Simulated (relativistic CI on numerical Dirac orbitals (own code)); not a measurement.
## Fm³⁹⁺: q coefficients and field-shift factors

Calculated at this level of theory: Dirac-Coulomb-Breit CI, orbitals from a KLI potential per configuration, derivatives by finite differences, unscaled Slater integrals, QED left out (own radial code, finite nucleus).

Configurations in the expansion (outside the closed core [Kr] 4d10): 4f14.5s, 4f14.5p, 4f14.5d, 4f13.5s2, 4f14.5f, 4f12.5s.5p2, 4f13.5s.5p, 4f13.5p2. Levels of other configurations are missing.

With x = (α/α₀)² − 1 an excitation energy changes as ω = ω₀ + qx; K = 2q/ω₀ is the relative enhancement. Terms are leading LS components, so labels can repeat. The field-shift factor is F = δν/δ⟨r²⟩ for the transition from the lowest level.

Lowest level 4f14.5s 2S_1/2.

| Level | ω₀ (cm⁻¹) | q (cm⁻¹) | K | F (GHz/fm²) |
| --- | --- | --- | --- | --- |
| 4f14.5p 2P°_1/2 | 702718 | 192400 | 0.548 | -7740 |
| 4f14.5p 2P°_3/2 | 1746280 | 1.765e+06 | 2.02 | -9020 |
| 4f13.5s2 2F°_7/2 | 2025291 | -2.379e+06 | -2.35 | 9360 |
| 4f13.5s2 2F°_5/2 | 2179836 | -2.237e+06 | -2.05 | 9390 |
| 4f13.5s.5p 4D_7/2 | 2648965 | -2.204e+06 | -1.66 | 1660 |
| 4f13.5s.5p 2G_9/2 | 2701024 | -2.19e+06 | -1.62 | 1640 |
| 4f13.5s.5p 2G_7/2 | 2701084 | -2.183e+06 | -1.62 | 1620 |
| 4f13.5s.5p 2D_5/2 | 2705864 | -2.186e+06 | -1.62 | 1620 |
| 4f13.5s.5p 4G_5/2 | 2805550 | -2.061e+06 | -1.47 | 1690 |
| 4f14.5d 2D_3/2 | 2810591 | 1.61e+06 | 1.15 | -8640 |
| 4f13.5s.5p 2G_7/2 | 2857524 | -2.047e+06 | -1.43 | 1650 |
| 4f13.5s.5p 2D_5/2 | 2859925 | -2.036e+06 | -1.42 | 1640 |
| 4f13.5s.5p 4F_3/2 | 2866524 | -1.823e+06 | -1.27 | 1300 |
| 4f14.5d 2D_5/2 | 3003189 | 2.029e+06 | 1.35 | -8970 |
| 4f13.5p2 2F°_7/2 | 3443288 | -1.995e+06 | -1.16 | -6140 |
| 4f13.5p2 2F°_5/2 | 3602591 | -1.85e+06 | -1.03 | -6120 |
| 4f13.5s.5p 4G_11/2 | 3699057 | -598600 | -0.324 | 280 |
| 4f13.5s.5p 2D_3/2 | 3712895 | -591400 | -0.319 | 262 |
| 4f13.5s.5p 4D_5/2 | 3717605 | -594000 | -0.32 | 269 |
| 4f13.5s.5p 2F_7/2 | 3725041 | -595600 | -0.32 | 273 |
| 4f13.5s.5p 4F_9/2 | 3726045 | -595600 | -0.32 | 273 |
| 4f13.5s.5p 2D_5/2 | 3814610 | -615600 | -0.323 | 383 |
| 4f13.5s.5p 2G_9/2 | 3814752 | -616700 | -0.323 | 383 |

At this charge energies of transitions that change n are usually good to better than 1 %, and those within a shell (Δn = 0) to a few per cent.
